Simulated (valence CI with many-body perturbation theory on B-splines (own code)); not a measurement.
# Basis-set convergence for Rf LXV

Computed by relativistic CI+MBPT: four valence electrons over a frozen Dirac-Fock core [Kr], radial functions for each j: 7 s, 7 p, 8 d, 6 f, 4 g, 1 h, with the one-electron correlation potential Σ1, the two-electron term Σ2, the three-electron term Σ3, Breit, model QED; selected CI, second order for the rest, scaled by the run's own slope (own B-spline code, finite nucleus).

The last digits are not significant, and no measured levels were compared; by estimate large intervals hold to a few tenths of a per cent, small ones and those within an open d or f shell to about a per cent. The list stops below the first excitations out of the core. Only levels of the ground parity were solved; by the run's estimate the other parity begins above the list, which can be wrong where configurations are misplaced.

The reference run has the lowest level (4d3/2^4) J=0 and an ionisation energy of 4490.79 eV. Its largest variational space holds 16798 state functions.

Levels are named by their leading jj configuration (3d3/2^4 stands for four electrons in 3d with j = 3/2), which in mixed levels can hold well under half, so a name can repeat and another be missing. Letters in brackets count levels of one name in rising energy.

Changed runs:
A. basis 6 s, 6 p, 5 d, 5 f, 1 g
B. basis 5 s, 5 p, 4 d, 4 f

Excitation energies of the reference run in cm⁻¹, and shifts in cm⁻¹:

```tsv
Level	Reference	A	B
(4d3/2^3 4d5/2) J=1	832906	-266	-554
(4d3/2^3 4d5/2) J=4	897057	-26	+239
(4d3/2^3 4d5/2) J=2	916881	-78	+476
(4d3/2^3 4d5/2) J=3	931064	-58	+532
(4d3/2^2 4d5/2^2) J=2	1706890	-358	-534
(4d3/2^2 4d5/2^2) J=0	1711260	-325	-754
(4d3/2^2 4d5/2^2) J=4 [a]	1729350	-262	-328
(4d3/2^2 4d5/2^2) J=3 [a]	1737160	-312	-285
(4d3/2^2 4d5/2^2) J=5	1756740	-161	+88
(4d3/2^2 4d5/2^2) J=6	1774820	-54	+387
(4d3/2^2 4d5/2^2) J=1	1784620	-170	+369
(4d3/2^2 4d5/2^2) J=3 [b]	1794610	-103	+551
Ionisation energy (eV)	4490.79	-0.07	-0.16
```

Time and hardware: 3 timed runs behind this needed 34 to 47 s of wall time each, on one thread of Arm Neoverse V1. The hosts were shared with other jobs, which can slow a run.
